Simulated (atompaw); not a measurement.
## PBEsol PAW (atompaw) dataset for Sc, scalar-relativistic all-electron reference.

```json
{"Element": "scandium (Sc)", "Generator": "atompaw 4.2.0.5", "Type": "PAW", "Functional": "PBEsol", "Relativity": "scalar-relativistic", "Frozen core": "[Ne]", "Valence charge": "11", "Reference configuration": "3s2 3p6 3d1 4s1 4p0 (charge +1)", "Partial waves": "3s (bound): rc 1.55 bohr; 4s (bound): rc 2.45 bohr; 3p (bound): rc 1.75 bohr; 4p (bound, empty): rc 2.45 bohr; 3d (bound): rc 2.45 bohr; 3d channel at 1.3 Ry: rc 2.45 bohr", "Local potential": "vpsmatchnc scheme with l = 3 at 0.5 Ry, radius 2.35 bohr", "Core correction": "smooth core density matched at 1.45 bohr", "Augmentation charge": "besselshape compensation charge, radius 2.00 bohr; PAW radius 2.45 bohr; waves and projectors: custom polynom2 7 10 vanderbiltortho"}
```

All-electron outer shells of the reference configuration (PBEsol, scalar-relativistic, ld1.x):

```
shell  level (eV)  outermost node (bohr)  outermost maximum (bohr)
   2p     -394.97                      –                      0.23
   3s      -61.89                   0.42                      0.92
   3p      -40.55                   0.39                      0.97
   3d       -9.98                      –                      1.10
   4s       -9.72                   1.32                      2.95
   4p       -6.30                   1.47                      3.55
```

Task: Does the generator finish with these settings?

Result: Yes, a potential is produced.

Task: Estimate the cutoffs (Ry, on a coarse ladder) from which the occupation-weighted sum of valence levels, in a spherical-Bessel basis at the reference potential, stays within 10 and 1 mRy of its value at 400 Ry.

Result: 21 Ry and 50 Ry.

Task: Does the potential have ghost states?

Result: No extra level below or beside the all-electron valence levels (s, p, d, f tested). The logarithmic derivative shows an extra or strongly shifted pseudo pole above the reference energy (p near 0.80 Ry).

Task: Is the overlap operator S = 1 + Σ q|β⟩⟨β| positive definite (Bessel basis up to 400 Ry)?

Result: Yes: its lowest eigenvalue is 0.39 (s channel).

Cost: the atompaw run behind this needed 3.1 s of wall time on one thread (processor not recorded).
